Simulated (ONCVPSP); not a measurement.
## Si (Z = 14): ONCV pseudisation with PBE, scalar-relativistic reference atom.

Input for ONCVPSP 4.0.1:

```
# ATOM AND REFERENCE CONFIGURATION
# atsym  z   nc   nv     iexc    psfile
  Si 14.00    3    2        4      upf
#
#   n    l    f
    1    0    2.00
    2    0    2.00
    2    1    6.00
    3    0    2.00
    3    1    2.00
#
# PSEUDOPOTENTIAL AND OPTIMIZATION
# lmax
    2
#
#   l,   rc,      ep,       ncon, nbas, qcut
    0    1.50    0.00    4    8    4.10
    1    1.65    0.00    3    6    4.00
    2    1.65    0.10    5    8    5.70
#
# LOCAL POTENTIAL
# lloc, lpopt,  rc(5),   dvloc0
    4    5    1.15    0.00
#
# VANDERBILT-KLEINMAN-BYLANDER PROJECTORs
# l, nproj, debl
    0    2    3.60
    1    2    3.20
    2    2    0.80
#
# MODEL CORE CHARGE
# icmod, fcfact, rcfact
    2    0.70    1.15
#
# LOG DERIVATIVE ANALYSIS
# epsh1, epsh2, depsh
   -2.00    5.00    0.02
#
# OUTPUT GRID
# rlmax, drl
    6.00    0.01
#
# TEST CONFIGURATIONS
# ncnf
    4
# nvcnf
#   n    l    f
    2
    3    0    2.00
    3    1    1.00
#
    2
    3    0    2.00
    3    1    0.00
#
    2
    3    0    1.00
    3    1    0.00
#
    2
    3    0    1.00
    3    1    2.00
#
```

Command:

```bash
oncvpsp.x < Si.dat > Si.out
```

Resulting log (shortened: citation, most of the input echo, consistency checks and plot data are left out):

```
ONCVPSP  (Optimized Norm-Conservinng Vanderbilt PSeudopotential)
scalar-relativistic version 4.0.1

#   n    l    f        energy (Ha)
    1    0    2.00    -6.5631993E+01
    2    0    2.00    -5.1265474E+00
    2    1    6.00    -3.5117357E+00
    3    0    2.00    -3.9736459E-01
    3    1    2.00    -1.4998149E-01

Reference configufation results
  iterations    26
  all-electron total energy (Ha)   -2.89836820D+02

Begin loop to  construct optimized pseudo wave functions
and semi-local pseudopoentials for all angular momenta

   Wellstate for l =  0  n =  5
     eigenvalue =   3.2026
     asymptotic potential =   3.7026
     half-point radius =  3.0532

Calculating optimized projector #   1

 for l=   0

    Fraction of norm inside rc  0.213437
    Optimizing pswf for qcut=   4.09 a_B^-1,  ecut=   8.38 Ha
    Residual kinetic energy error=  4.42D-04 Ha

    Energy error per electron        Cutoff
         Ha          eV             Ha
         0.01000     0.27211        4.98
         0.00100     0.02721        7.51
         0.00010     0.00272       15.63
         0.00001     0.00027       64.64

Calculating optimized projector #   2

 for l=   0

    Fraction of norm inside rc  0.105355
    Optimizing pswf for qcut=   4.09 a_B^-1,  ecut=   8.38 Ha
    Residual kinetic energy error=  2.48D-02 Ha

    Energy error per electron        Cutoff
         Ha          eV             Ha
         0.01000     0.27211       12.68
         0.00100     0.02721       87.52
         0.00010     0.00272      107.15
         0.00001     0.00027      140.71

   Wellstate for l =  1  n =  5
     eigenvalue =   3.0500
     asymptotic potential =   3.5500
     half-point radius =  3.2866

Calculating optimized projector #   1

 for l=   1

    Fraction of norm inside rc  0.156016
    Optimizing pswf for qcut=   4.00 a_B^-1,  ecut=   8.00 Ha
    Residual kinetic energy error=  6.91D-05 Ha

    Energy error per electron        Cutoff
         Ha          eV             Ha
         0.01000     0.27211        2.06
         0.00100     0.02721        3.11
         0.00010     0.00272        7.33
         0.00001     0.00027       16.97

Calculating optimized projector #   2

 for l=   1

    Fraction of norm inside rc  0.126376
    Optimizing pswf for qcut=   4.00 a_B^-1,  ecut=   8.00 Ha
    Residual kinetic energy error=  7.24D-03 Ha

    Energy error per electron        Cutoff
         Ha          eV             Ha
         0.01000     0.27211        6.19
         0.00100     0.02721       20.09
         0.00010     0.00272       61.28

   Wellstate for l =  2  n =  3
     eigenvalue =   0.1000
     asymptotic potential =   0.6000
     half-point radius = 11.4275

   Wellstate for l =  2  n =  4
     eigenvalue =   0.9000
     asymptotic potential =   1.4000
     half-point radius =  4.7287

Calculating optimized projector #   1

 for l=   2

    Fraction of norm inside rc  0.025257
    Optimizing pswf for qcut=   5.69 a_B^-1,  ecut=  16.21 Ha
    Residual kinetic energy error=  1.60D-04 Ha

    Energy error per electron        Cutoff
         Ha          eV             Ha
         0.01000     0.27211        3.70
         0.00100     0.02721       10.56
         0.00010     0.00272       17.89
         0.00001     0.00027       66.25

Calculating optimized projector #   2

 for l=   2

    Fraction of norm inside rc  0.179078
    Optimizing pswf for qcut=   5.69 a_B^-1,  ecut=  16.21 Ha
    Residual kinetic energy error=  2.52D-03 Ha

    Energy error per electron        Cutoff
         Ha          eV             Ha
         0.01000     0.27211       12.20
         0.00100     0.02721       18.63
         0.00010     0.00272       36.41
         0.00001     0.00027       91.71

Construct Vanderbilt / Kleinmman-Bylander projectors

B matrix Hermiticity error, ll=   0
   1   2   -1.7056E-04

  Orthonormal projector coefficients  8.2550E+00  1.5714E+00

B matrix Hermiticity error, ll=   1
   1   2   -1.1174E-04

  Orthonormal projector coefficients  3.1586E+00  5.7868E-01

B matrix Hermiticity error, ll=   2
   1   2    5.7472E-06

  Orthonormal projector coefficients -1.8805E+01 -1.2764E+00

Model core correction analysis
  based on d2Exc/dn_idn_j

d2excae - all-electron derivatives

   -3.640456D-02   -2.812840D-02
   -2.812867D-02   -2.725833D-02

d2excps - pseudofunction derivatives with no core correction

   -3.915910D-02   -2.944058D-02
   -2.944323D-02   -2.776340D-02

rms 2nd derivative error    1.680215E-03

amplitude prefactor, scale prefactor
   22.5250    1.0612

d2excps - pseudofunction derivatives with core correction

   -3.808564D-02   -2.908672D-02
   -2.908749D-02   -2.773833D-02

rms 2nd derivative error    1.106137E-03

Pseudoatom total energy   -3.770271

Diagnostic tests using Vanderbilt-Kleinman-Bylander pseudopotentials
  1 or more projectors used as specified by nproj input data

   l    rcore       rmatch      e in        delta e   norm test  slope test

   0   1.5039994   1.5496640  -0.3973646  -0.0000005   1.0000218   1.0000119
   0   1.5039994   1.5496640   3.2026354   0.0000011   1.0003024   1.0003024

   1   1.6550661   1.7053175  -0.1499815  -0.0000052   0.9999869   1.0000715
   1   1.6550661   1.7053175   3.0500185  -0.0000325   1.0003150   1.0003150

   2   1.6550661   1.7053175   0.1000000   0.0000070   1.0000383   1.0000383
   2   1.6550661   1.7053175   0.9000000   0.0000100   1.0000708   1.0000708

 Testing for bound ghosts
   n   l    E NL Schr. Eq   E Basis Diag.   E Cutoff

   1   0       -0.397365       -0.376420    114.86

   2   1       -0.149987       -0.113401     55.50

 Testing for highly-localized positive-energy ghosts
       l    <radius>/rc     E Basis Diag.   E Cutoff

       0        0.567348        5.651499    114.86  WARNING - GHOST(+)

Test configuration 0

   n   l     f        eae           eps        diff
   1   0  2.0000  -65.63199305
   2   0  2.0000   -5.12654738
   2   1  6.0000   -3.51173570
   3   0  2.0000   -0.39736459   -0.39736508   -4.95D-07
   3   1  2.0000   -0.14998149   -0.14998670   -5.22D-06

    Total energies and differences
      AE_ref= -2.89836820D+02  AE_tst= -2.89836820D+02  dif=  0.00D+00
      PS_ref= -3.77027125D+00  PS_tst= -3.77027125D+00  dif= -3.11D-15
      PSP excitation error=  3.11D-15

Test configuration 1

   n   l     f        eae           eps        diff
   1   0  2.0000  -65.98789348
   2   0  2.0000   -5.47570426
   2   1  6.0000   -3.86146401
   3   0  2.0000   -0.69950321   -0.69923864    2.65D-04
   3   1  1.0000   -0.42834919   -0.42821058    1.39D-04

    Total energies and differences
      AE_ref= -2.89836820D+02  AE_tst= -2.89552380D+02  dif=  2.84D-01
      PS_ref= -3.77027125D+00  PS_tst= -3.48585519D+00  dif=  2.84D-01
      PSP excitation error=  2.42D-05

Test configuration 2

   n   l     f        eae           eps        diff
   1   0  2.0000  -66.43699071
   2   0  2.0000   -5.90942986
   2   1  6.0000   -4.29635628
   3   0  2.0000   -1.04868596   -1.04739852    1.29D-03

    Total energies and differences
      AE_ref= -2.89836820D+02  AE_tst= -2.88964655D+02  dif=  8.72D-01
      PS_ref= -3.77027125D+00  PS_tst= -2.89856393D+00  dif=  8.72D-01
      PSP excitation error=  4.58D-04

Test configuration 3

   n   l     f        eae           eps        diff
   1   0  2.0000  -67.01663042
   2   0  2.0000   -6.46352154
   2   1  6.0000   -4.85157200
   3   0  1.0000   -1.45115744   -1.44711679    4.04D-03

    Total energies and differences
      AE_ref= -2.89836820D+02  AE_tst= -2.87716225D+02  dif=  2.12D+00
      PS_ref= -3.77027125D+00  PS_tst= -1.65264846D+00  dif=  2.12D+00
      PSP excitation error=  2.97D-03

Test configuration 4

   n   l     f        eae           eps        diff
   1   0  2.0000  -66.04811752
   2   0  2.0000   -5.53439407
   2   1  6.0000   -3.91967389
   3   0  1.0000   -0.72644023   -0.72594119    4.99D-04
   3   1  2.0000   -0.45152759   -0.45120877    3.19D-04

    Total energies and differences
      AE_ref= -2.89836820D+02  AE_tst= -2.89279311D+02  dif=  5.58D-01
      PS_ref= -3.77027125D+00  PS_tst= -3.21293314D+00  dif=  5.57D-01
      PSP excitation error=  1.71D-04
```

The run took about 3.1 s on one core of a shared server CPU.
